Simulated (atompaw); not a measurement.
PBEsol PAW (atompaw) dataset for zirconium, scalar-relativistic all-electron reference.

atompaw 4.2.0.5 input, output lines left out:

```
Zr 40
GGA-PBESOL scalarrelativistic loggrid 1500 logderivrange -3 5 201
5 5 4 0 0 0
5 0 1
5 1 0
4 2 2
0 0 0
c
c
c
c
v
c
c
c
v
c
v
2
3.00 2.60 2.95 2.54
y
-0.4
n
y
4.65
n
y
1.25
n
custom rrkj gramschmidtortho sinc
bessel
3.00
3.00
3.00
3.00
2.25
3.00
```

All-electron outer shells of the reference configuration (PBEsol, scalar-relativistic, ld1.x):

```json
{"shell": "4p", "level (eV)": "-39.12", "outermost node (bohr)": "0.56", "outermost maximum (bohr)": "1.17"}
{"shell": "4d", "level (eV)": "-10.00", "outermost node (bohr)": "0.58", "outermost maximum (bohr)": "1.59"}
{"shell": "5s", "level (eV)": "-9.98", "outermost node (bohr)": "1.46", "outermost maximum (bohr)": "3.00"}
{"shell": "5p", "level (eV)": "-6.25", "outermost node (bohr)": "1.68", "outermost maximum (bohr)": "3.71"}
```

(1) Estimate the cutoffs (Ry, on a coarse ladder) from which the occupation-weighted sum of valence levels, in a spherical-Bessel basis at the reference potential, stays within 10 and 1 mRy of its value at 400 Ry.

(2) Does the potential have ghost states?

(3) Is the overlap operator S = 1 + Σ q|β⟩⟨β| positive definite (Bessel basis up to 400 Ry)?

(4) Which valence shell sets the plane-wave cutoff?

## Answers

(1) 18 Ry and 21 Ry.

(2) No extra level below or beside the all-electron valence levels (s, p, d, f tested).

(3) Yes: its lowest eigenvalue is 0.44 (s channel).

(4) 4d: its level needs 21 Ry to come within 1 mRy, against 6 Ry for 5s.

The atompaw run behind this needed 2.7 s (wall time) on one thread (processor not recorded).
